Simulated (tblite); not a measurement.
Compound: C3H10Ge2OSi.
Bonds: C1–C2 (triple), C2–Si3, Si3–O4, O4–Ge5, Ge5–Ge6, Ge6–C7. Hydrogens: H8 on C1; H9, H10 on Si3; H11, H12 on Ge5; H13, H14 on Ge6; H15, H16, H17 on C7.

Computed with GFN2-xTB (tblite), gas phase: L-BFGS steps from a force-field or distance-geometry start until the largest atomic force falls under 0.01 eV/Å.

Step 11: E = -575.9245 eV
```
atom  x, y, z in Å  |  force x, y, z in eV/Å
C1     -1.4366    2.4477    0.1342    0.011   0.081   0.017
C2     -1.7372    1.3431   -0.2353   -0.123  -0.153  -0.061
Si3    -2.2555   -0.3686   -0.7791   -0.038   0.052   0.139
O4     -0.9461   -1.2094   -1.2481    0.008   0.044  -0.127
Ge5     0.1628   -2.0072   -0.1147    0.005   0.006   0.052
Ge6     1.2565   -0.3046    1.1801   -0.039  -0.088   0.147
C7      2.2205    0.9651    0.0049   -0.158  -0.209   0.218
H8     -1.1877    3.4240    0.4512    0.012  -0.110  -0.036
H9     -3.1427   -0.3277   -1.9468    0.177  -0.022   0.107
H10    -2.7788   -1.0670    0.4190   -0.161   0.209  -0.133
H11     0.9986   -2.9085   -1.0159   -0.073   0.084  -0.041
H12    -0.8329   -2.9141    0.5935    0.129  -0.116   0.098
H13     0.2934    0.4005    2.1305    0.117  -0.074  -0.161
H14     2.2166   -1.0127    2.1278    0.008   0.104  -0.065
H15     1.4830    1.4395   -0.6430    0.197   0.023   0.009
H16     2.7496    1.7179    0.5870   -0.026  -0.033  -0.160
H17     2.9296    0.3941   -0.5965   -0.045   0.203  -0.001
```

Step 12: E = -575.9399 eV
```
atom  x, y, z in Å  |  force x, y, z in eV/Å
C1     -1.4366    2.4458    0.1331    0.043   0.219   0.064
C2     -1.7434    1.3442   -0.2389   -0.123  -0.190  -0.044
Si3    -2.2632   -0.3705   -0.7711    0.149   0.049   0.043
O4     -0.9523   -1.2111   -1.2499   -0.037   0.029   0.064
Ge5     0.1617   -2.0159   -0.1149   -0.045   0.078   0.061
Ge6     1.2598   -0.3014    1.1874   -0.024  -0.181   0.042
C7      2.2212    0.9670    0.0058   -0.120  -0.142   0.211
H8     -1.1843    3.4239    0.4516   -0.013  -0.208  -0.074
H9     -3.1174   -0.3341   -1.9553    0.060  -0.008   0.038
H10    -2.8033   -1.0505    0.4239   -0.147   0.154  -0.093
H11     0.9860   -2.9062   -1.0378   -0.056   0.075  -0.019
H12    -0.8273   -2.9392    0.6006    0.172  -0.042   0.038
H13     0.2969    0.3989    2.1353    0.082  -0.043  -0.134
H14     2.2222   -1.0081    2.1385   -0.008   0.117  -0.091
H15     1.4874    1.4454   -0.6445    0.180  -0.014   0.032
H16     2.7534    1.7241    0.5823   -0.052  -0.072  -0.149
H17     2.9323    0.3998   -0.5973   -0.062   0.178   0.011
```

Task: Estimate the geometry and energy of step 13. (The exact step hangs on the optimiser's Hessian estimate; all steps are aligned on step 12, rigid shifts and turns removed.)

Result: E = -575.9525 eV, largest force 0.255 eV/Å
```
atom  x, y, z in Å  |  force x, y, z in eV/Å
C1     -1.4368    2.4440    0.1319    0.038   0.208   0.063
C2     -1.7500    1.3446   -0.2416   -0.091  -0.131  -0.005
Si3    -2.2686   -0.3707   -0.7638    0.245   0.037  -0.062
O4     -0.9588   -1.2133   -1.2475   -0.032   0.002   0.203
Ge5     0.1613   -2.0222   -0.1131   -0.081   0.106   0.033
Ge6     1.2618   -0.3020    1.1947   -0.001  -0.227  -0.074
C7      2.2190    0.9651    0.0111   -0.049  -0.046   0.127
H8     -1.1813    3.4212    0.4509   -0.015  -0.207  -0.079
H9     -3.0942   -0.3400   -1.9628   -0.031   0.007  -0.019
H10    -2.8268   -1.0329    0.4259   -0.148   0.094  -0.032
H11     0.9730   -2.9026   -1.0574   -0.039   0.076   0.009
H12    -0.8187   -2.9615    0.6062    0.192   0.011   0.005
H13     0.3026    0.3960    2.1366    0.019   0.000  -0.082
H14     2.2259   -1.0011    2.1455    0.009   0.097  -0.081
H15     1.4954    1.4501   -0.6450    0.102  -0.042   0.045
H16     2.7559    1.7283    0.5747   -0.061  -0.083  -0.070
H17     2.9331    0.4090   -0.5975   -0.056   0.099   0.019
```

The energy changes by -0.0127 eV. The first-order estimate −F·Δx gives -0.0178 eV and the mean of the old and new forces, exact on a quadratic surface, -0.0127 eV. The step makes an angle of 66° with the force vector and moves no atom by more than 0.029 Å.

The cost below is that of the whole relaxation. Time: 1.4 s wall. Hardware: one thread of an Arm Neoverse N1, no GPU, shared host with 64 logical CPUs at a one-minute load of 60.
